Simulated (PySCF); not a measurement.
Bonds: Mo1-Sb2, Mo1-C15, Mo1-C17, Mo1-C19, Mo1-C21, Mo1-C23, Sb2-C3, Sb2-C4, Sb2-C5, C15-O16, C17-O18, C19-O20, C21-O22, C23-O24. C3 carries H6, H7, H8; C4 carries H9, H10, H11; C5 carries H12, H13, H14.

Geometry: PBE0-D3(BJ)/def2-SVP; GIAO absolute shieldings from PySCF 2.14, gas phase, scalar relativity only through the core potential, averaged over equivalent atoms.

At PBE0/pcSseg-1 (def2-TZVP on Mo, def2-TZVP on Sb) (356 basis functions):
```
                          atoms  σ (ppm)
                            C15    -40.1
                C17/C19/C21/C23    -36.4
                       C3/C4/C5    176.9
H6/H7/H8/H9/H10/H11/H12/H13/H14    30.36
                            O16    -94.6
                O18/O20/O22/O24    -89.6
```

Question: Predict the values at wB97X-D/pcSseg-1 (def2-TZVP on Mo, def2-TZVP on Sb) on the same geometry.

Answer: 
| atoms | σ at wB97X-D/pcSseg-1 (def2-TZVP on Mo, def2-TZVP on Sb) | change |
| --- | --- | --- |
| C15 | -42.7 | -2.6 |
| C17/C19/C21/C23 | -38.5 | -2.1 |
| C3/C4/C5 | 178.2 | +1.3 |
| H6/H7/H8/H9/H10/H11/H12/H13/H14 | 30.54 | +0.18 |
| O16 | -97.5 | -2.9 |
| O18/O20/O22/O24 | -91.9 | -2.3 |

The largest change is at O16 (oxygen bonded to C). Cost: 356 basis functions. The order of the carbon signals is the same at both levels.

Mo, Sb is described by an effective core potential, so it has no shielding of its own here; spin–orbit effects on the atoms bonded to it, which can be large, are absent, and the values of these neighbours are rough.

Of two timed runs behind this (inputs of 24 atoms), the shorter needed 80 s of wall time and the longer 85 s, on 2 threads of AMD EPYC 9R45. The hosts were shared, so the times are rough.
